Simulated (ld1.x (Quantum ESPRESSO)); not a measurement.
# Cutoff test, neptunium (Np), TM

* Element: neptunium
* Generator: ld1.x (Quantum ESPRESSO) 7.5
* Type: norm-conserving Troullier–Martins (Kleinman–Bylander form)
* Functional: BLYP
* Relativity: scalar-relativistic
* Frozen core: [Xe] 4f14 5d10
* Valence charge: 15
* Reference configuration: 5f3.5 6s2 6p6 6d1.5 7s2 7p0
* Partial waves: 6s (bound): rc 1.95 bohr; 6p (bound): rc 2.95 bohr; 6d (bound): rc 4.00 bohr; 5f (bound): rc 1.15 bohr
* Local potential: all-electron potential smoothed inside 3.80 bohr (lloc = -1)
* Core correction: Bessel-smoothed model core inside 0.85 bohr

Occupied shells without a wave of their own: 7s. They enter only through the test configuration that unscreens the potential, and ld1.x also counts them in the model core charge.

The pseudo-atom Hamiltonian at the reference potential is diagonalised in spherical Bessel functions j_l(qr) that vanish at 20 bohr, with q² up to the cutoff. All-electron valence levels (Ry): 6s -3.7637, 7s -0.3208, 6p -1.8264, 7p -0.0794, 6d -0.1838, 5f -0.4119.

Task: How do the lowest levels (Ry) of each channel move with the cutoff, and are there ghosts?

Result:

```tsv
cutoff (Ry)	s #1	s #2	p #1	p #2	p #3	d #1	d #2	f #1	Σ f·Δε (mRy)
8	-3.4969	-0.2624	-1.8102	-0.0711	0.0477	-0.1793	0.0454	0.0897	2400.8
15	-3.7042	-0.2656	-1.8260	-0.0720	0.0473	-0.1838	0.0452	0.0897	1878.3
30	-3.7487	-0.2663	-1.8264	-0.0720	0.0473	-0.1839	0.0452	0.0896	1785.3
45	-3.7626	-0.2665	-1.8264	-0.0720	0.0473	-0.1839	0.0452	0.0895	1756.6
60	-3.7631	-0.2665	-1.8264	-0.0720	0.0473	-0.1839	0.0452	0.0382	1576.1
90	-3.7637	-0.2665	-1.8264	-0.0720	0.0473	-0.1839	0.0452	-0.3343	271.3
140	-3.7638	-0.2665	-1.8264	-0.0720	0.0473	-0.1839	0.0452	-0.4101	5.7
200	-3.7638	-0.2665	-1.8264	-0.0720	0.0473	-0.1839	0.0452	-0.4117	0.2
400	-3.7638	-0.2665	-1.8264	-0.0720	0.0473	-0.1839	0.0452	-0.4118	0.0
```

Result: no extra level below or beside the all-electron valence levels (s, p, d, f tested); 10 mRy is reached at 140 Ry and 1 mRy at 160 Ry.

The potential misses its own reference levels by up to 0.7 eV. ld1.x takes every shell without a wave as core, so the model core holds the 7s electrons as well and exchange and correlation see them twice. This cancels in the reference configuration, but the file is broken for other ones, and its errors say nothing about a proper core correction. Its largest configuration-test error is +1808 meV.

Timing: the calculation behind this needed 2.6 s (wall time) on one thread (processor not recorded).
